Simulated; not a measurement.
## Which isomer of CH6GeN gives these data?

These gas-phase data were calculated for one isomer of CH6GeN at B3LYP-D3(BJ)/def2-SVP (harmonic, unscaled wavenumbers; equilibrium rotational constants with average atomic masses):

- rotational constants: 13.65, 6.241, 4.62 GHz
- all wavenumbers above 1500 cm⁻¹: 3607, 3517, 3241, 3125, 2099, 2060, 1553

Candidates:

(1) `[CH2][GeH2][NH2]`, a doublet
(2) `[CH3][GeH][NH2]`, a doublet
(3) `C[NH][GeH2]`, a doublet

Question: Assign the data to one candidate and say why.

Answer: Candidate (1). 2 modes lie between 3250 and 3800 cm⁻¹, one for each N–H bond, while (3) has 1. 2 modes lie between 1900 and 2250 cm⁻¹, one for each Ge–H bond, while (2) has 1.

The same quantities for all candidates:

```tsv
	rotational constants (GHz)	wavenumbers above 1500 cm⁻¹	E above the lowest, B3LYP-D3(BJ)/def2-SVP (kcal/mol)
(1)	13.65, 6.241, 4.62	3607, 3517, 3241, 3125, 2099, 2060, 1553	23.1
(2)	13.31, 5.997, 4.42	3612, 3518, 3145, 3136, 3034, 1989, 1547	0.0
(3)	32.1, 3.681, 3.443	3557, 3103, 3044, 2977, 2026, 1980	10.9
```

Harmonic stretches to hydrogen usually lie a few per cent above observed fundamentals. Each candidate is one conformer. Open shells are spin-unrestricted. Programs: an electronic-structure code.

Timing: 6 timed runs behind this (inputs of 9 atoms) took 43 s to 2.8 min of wall time each (median 1.8 min), on 2 threads of Arm Neoverse N1. Launch command: `dft run input.yaml --threads 2 --pin off --max-ram 4350MiB --events-out events.jsonl --progress --plain --runs-dir runs`. The hosts were shared, so the times are rough. The program was a development build.
